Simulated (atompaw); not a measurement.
# Logarithmic derivatives: iron, PAW (atompaw)

```json
{"Element": "iron", "Generator": "atompaw 4.2.0.5", "Type": "PAW", "Functional": "PBE", "Relativity": "scalar-relativistic", "Frozen core": "[Ar]", "Valence charge": "8", "Reference configuration": "3d6 4s1 4p0 (charge +1)", "Partial waves": "4s (bound): rc 2.30 bohr; 4s channel at 0.95 Ry: rc 2.10 bohr; 4p (bound, empty): rc 2.30 bohr; 4p channel at 1.1 Ry: rc 2.30 bohr; 3d (bound): rc 1.60 bohr; 3d channel at -0.7 Ry: rc 1.60 bohr", "Local potential": "ultrasoft scheme with l = 3 at 0.5 Ry, radius 2.25 bohr", "Core correction": "smooth core density matched at 1.80 bohr", "Augmentation charge": "sinc compensation charge, radius 1.80 bohr; PAW radius 2.30 bohr; waves and projectors: custom polynom2 7 10 vanderbiltortho"}
```

The phase is arctan(r·u′/u) with u = r·R(r), unwrapped; energies in Ry, scanned from -3 to 5 Ry. A pole is an energy at which the radial function vanishes at the test radius. The pseudo phase is shifted by a multiple of π to meet the all-electron one at the reference energy, and phase errors are pseudo minus all-electron; the curves can meet again beyond the range given. Levels narrower than the energy grid can be missing from the lists of poles.

```tsv
channel	radius (bohr)	reference energy (Ry)	poles, all-electron	poles, pseudo	unbroken range about the reference energy with phases within 0.05 rad	phase error 1 Ry above the reference energy (rad)
s	2.32	-0.91	1.89	1.88	below 4.7	-0.000
p	2.32	-0.54	3.02	2.62, 3.73	below 2.7	-0.001
d	2.32	-1.17	-0.97, 4.86	-0.97	below 1.2	+0.000
```

Phases in the s channel:

```tsv
E (Ry)	all-electron	pseudo
-3.00	1.213	1.212
-2.76	1.183	1.182
-2.52	1.145	1.144
-2.28	1.096	1.095
-2.04	1.030	1.030
-1.80	0.938	0.938
-1.56	0.802	0.802
-1.32	0.591	0.591
-1.08	0.261	0.261
-0.84	-0.187	-0.187
-0.60	-0.618	-0.618
-0.36	-0.922	-0.922
-0.12	-1.116	-1.116
0.12	-1.242	-1.242
0.36	-1.329	-1.329
0.60	-1.393	-1.393
0.84	-1.442	-1.442
1.08	-1.480	-1.480
1.32	-1.512	-1.512
1.56	-1.539	-1.539
1.80	-1.563	-1.563
2.04	-1.584	-1.585
2.28	-1.604	-1.604
2.52	-1.622	-1.623
2.76	-1.640	-1.641
3.00	-1.658	-1.660
3.24	-1.675	-1.679
3.48	-1.694	-1.698
3.72	-1.713	-1.720
3.96	-1.734	-1.745
4.20	-1.757	-1.774
4.44	-1.783	-1.811
4.68	-1.814	-1.861
4.92	-1.851	-1.940
```

Run time: the atompaw run behind this took 3 s of wall time on one thread (processor not recorded).
